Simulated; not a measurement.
Trial structure: [GeH5]−, start shape: pentagonal planar.

```xyz
6

Ge     0.0000     0.0000     0.0000
H      1.5169     0.0000     0.0000
H      0.4688     1.4427     0.0000
H     -1.2272     0.8916     0.0000
H     -1.2272    -0.8916     0.0000
H      0.4688    -1.4427     0.0000
```
Charge -1, spin multiplicity 1.

Calculation: PBE/def2-TZVPD, restricted as run.

After 10 energy evaluations the energy has fallen by 169.7 kcal/mol and the intended bonds are there, in a shape that is trigonal bipyramidal. The end point (D3h): minimum.

Final geometry:
```xyz
6

Ge    -0.0001     0.0001     0.0000
H      0.9769    -0.0136     1.2653
H      0.9332     1.2822    -0.7070
H     -1.2932     0.9403    -0.0033
H     -0.9343    -1.2813     0.7072
H      0.3176    -0.9278    -1.2623
```

The run left the plane of its flat start without a push: numerical noise or an electronic solution of lower symmetry broke it. Bonds are judged by distance (1.2 times the sum of covalent radii, 1.32 for bridging hydrogen, 1.5 where pieces are held stiffly; atoms across a flat four-ring of two O, N, S or halogen bridges, and doubly bridged s-block atoms, are not joined).
